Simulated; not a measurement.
Consider the atomization: `[CH2][Si](N)(F)F`• → C• + 2 F• + 4 H• + N• + Si•.

Program: an electronic-structure code. Geometries: PBE0-D4/def2-TZVP. ΔE: electronic, gas phase. CCSD(T)/CBS is the MP2 limit (def2-TZVPP, def2-QZVPP) plus CCSD(T) − MP2 in def2-TZVPP, frozen cores. This one scheme is used for every species, atoms too. DFT in def2-TZVPP. B3LYP here is the variant with VWN-RPA as its local correlation; programs differ in this. Open shells (•) are unrestricted, without spin–orbit coupling. Spin–orbit coupling would lower the free atoms: a little for C, F, Si. Each species was taken in one conformer, which may not be the lowest.

```json
{"level": "LDA (SPW92)", "ΔE (kJ/mol)": "4028.4", "difference from CCSD(T)/CBS": "483.0"}
{"level": "PBE0-D4", "ΔE (kJ/mol)": "3517.6", "difference from CCSD(T)/CBS": "-27.8"}
{"level": "B3LYP-D4", "ΔE (kJ/mol)": "3531.1", "difference from CCSD(T)/CBS": "-14.3"}
{"level": "r2SCAN0-D4", "ΔE (kJ/mol)": "3481.7", "difference from CCSD(T)/CBS": "-63.7"}
{"level": "BHLYP-D4", "ΔE (kJ/mol)": "3427.3", "difference from CCSD(T)/CBS": "-118.1"}
{"level": "B2PLYP", "ΔE (kJ/mol)": "3503.3", "difference from CCSD(T)/CBS": "-42.1"}
{"level": "r2SCAN", "ΔE (kJ/mol)": "3542.5", "difference from CCSD(T)/CBS": "-2.9"}
{"level": "r2SCANh", "ΔE (kJ/mol)": "3515.7", "difference from CCSD(T)/CBS": "-29.7"}
{"level": "HF/def2-SVP", "ΔE (kJ/mol)": "2543.5", "difference from CCSD(T)/CBS": "-1001.9"}
{"level": "MP2/def2-SVP", "ΔE (kJ/mol)": "3328.6", "difference from CCSD(T)/CBS": "-216.8"}
{"level": "HF/def2-TZVPP", "ΔE (kJ/mol)": "2600.2", "difference from CCSD(T)/CBS": "-945.2"}
{"level": "MP2/def2-TZVPP", "ΔE (kJ/mol)": "3522.9", "difference from CCSD(T)/CBS": "-22.5"}
{"level": "CCSD/def2-TZVPP", "ΔE (kJ/mol)": "3389.2", "difference from CCSD(T)/CBS": "-156.2"}
{"level": "CCSD(T)/def2-TZVPP", "ΔE (kJ/mol)": "3435.6", "difference from CCSD(T)/CBS": "-109.8"}
{"level": "SCS-MP2/def2-QZVPP", "ΔE (kJ/mol)": "3567.0", "difference from CCSD(T)/CBS": "21.6"}
{"level": "MP2/CBS(def2)", "ΔE (kJ/mol)": "3632.7", "difference from CCSD(T)/CBS": "87.3"}
{"level": "CCSD(T)/CBS", "ΔE (kJ/mol)": "3545.4", "difference from CCSD(T)/CBS": "0"}
```

Task: What do rigid-rotor, harmonic-oscillator terms from PBE0-D4/def2-TZVP frequencies (298.15 K, 1 bar) make of the CCSD(T)/CBS value? (An estimate is asked.)

Result: the program gave: ΔZPE = -146.9 kJ/mol, ΔH = +3432.9 kJ/mol, ΔS = 913 J/(mol·K), ΔG = +3160.6 kJ/mol. Open shells count their whole term as degenerate.

Largest T1 diagnostic among the species: 0.012.

From PBE to PBE0 (25 % exact exchange), in def2-TZVPP and without D4, ΔE moves by −67.0 kJ/mol: exact exchange takes away binding that semilocal exchange gives to molecules. At CCSD(T), def2-SVP lies −294.4 kJ/mol from the extrapolated value and def2-TZVPP −109.8 kJ/mol: correlation converges slowly with the basis, and small sets miss more of it in the bonded molecule than in its fragments.

For atomizations the MP2-based limit and the directly extrapolated one differ by several kJ/mol either way, and by 10 to 25 for some Ge, Se and Sn compounds, so smaller differences from it don't rank the levels.

Wall-clock times of runs on species here (9 atoms): PBE0-D4/def2-TZVPP single point, 2.5 s; B3LYP-D4/def2-TZVPP single point, 3 s; r2SCAN0-D4/def2-TZVPP single point, 3.6 s; MP2/def2-QZVPP single point, 13 s; PBE0-D4/def2-TZVP relaxation, 25 s; CCSD(T)/def2-TZVPP single point, 5 min. They ran on 4 threads (processor not recorded). The program was a development build.
